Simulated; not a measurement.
Reaction (substitution at a C–O bond): `CO[Si]1(Cl)CO1` + `[NH2][Zn][SH]` → `C[S][Zn][NH2]` + `O[Si]1(Cl)CO1`

Gas-phase electronic energies from the program, PBE0-D4/def2-TZVP geometries. CCSD(T)/CBS adds triple-zeta CCSD(T) − MP2 to the extrapolated MP2 energy (def2 sets, frozen cores). Functionals use def2-TZVPP. B3LYP here is the variant with VWN-RPA as its local correlation; programs differ in this. Scalar relativity is left out up to krypton. Each species was taken in one conformer, which may not be the lowest.

| level | ΔE (kcal/mol) |
| --- | --- |
| PBE-D4 | -7.2 |
| PBE0-D4 | -6.9 |
| B3LYP-D4 | -5.6 |
| PBE | -7.4 |
| MP2/def2-TZVPP | -7.7 |
| SCS-MP2/def2-TZVPP | -6.6 |
| MP2/def2-QZVPP | -8.1 |
| CCSD/CBS(def2) | -6.6 |

Problem. What does CCSD(T)/CBS give? (An estimate is asked.)

Solution. The calculation gave: -7.0 kcal/mol. The listed levels differ from it by -0.2, 0.1, 1.4, -0.4, -0.7, 0.4, -1.1, 0.4 kcal/mol.

Largest T1 diagnostic among the species: 0.015.

In def2-TZVPP, CCSD(T) changes the Hartree–Fock value by −2.4 kcal/mol (the triples alone add −0.4 kcal/mol) and MP2 changes it by −3.9 kcal/mol.

CCSD(T)/CBS has its own doubt, a few kJ/mol, so smaller differences from it don't rank the levels.

Wall times of runs on species here (6 to 11 atoms): PBE-D4/def2-TZVPP single point (4 runs), 1.2 to 3.6 s each; CCSD(T)/def2-TZVPP single point (2 runs), 1.9 to 6.2 min each. They ran on 2 to 4 threads of Arm Neoverse V1 or Arm Neoverse V2. The hosts were shared, so the times are rough. The program was a development build.
